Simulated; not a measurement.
`[CH3][AlH][SiH2][AlH2]` + NH₃ → `N[SiH2][AlH2]` + `[CH3][AlH2]`  (cleavage of the Si–Al bond)

Program: an electronic-structure code. Geometries: PBE0-D4/def2-TZVP. ΔE: electronic, gas phase. CCSD(T)/CBS adds triple-zeta CCSD(T) − MP2 to the extrapolated MP2 energy (def2 sets, frozen cores). This one scheme is used for every species. Functionals use def2-TZVPP. Each species was taken in one conformer, which may not be the lowest.

| level | ΔE (kJ/mol) |
| --- | --- |
| PBE-D4 | 13.1 |
| B2PLYP | -12.2 |
| r2SCAN | 1.3 |
| SCS-MP2/def2-QZVPP | -18.2 |

(1) What does CCSD(T)/CBS give? (Estimate.)

Largest T1 diagnostic among the species: 0.013.

## Answers

(1) The program gave: -5.3 kJ/mol. The listed levels differ from it by 18.4, -6.9, 6.6, -12.9 kJ/mol.

From PBE to PBE0 (25 % exact exchange), in def2-TZVPP and without D4, ΔE moves by −6.4 kJ/mol. In def2-TZVPP, CCSD(T) changes the Hartree–Fock value by +27.4 kJ/mol (the triples alone add +4.5 kJ/mol) and MP2 changes it by +20.3 kJ/mol.

CCSD(T)/CBS has its own doubt, a few kJ/mol and more with outer-core shells, so smaller differences from it don't rank the levels.

Wall-clock times of runs on species here (4 to 12 atoms): PBE-D4/def2-TZVPP single point (4 runs), 1.1 to 2.2 s each on 2 to 4 threads; CCSD(T)/def2-QZVPP single point (2 runs), 10 s to 6.2 min each on 2 threads. They ran on various AMD EPYC and Arm Neoverse processors (where recorded). Some hosts were shared, and the program was a development build.
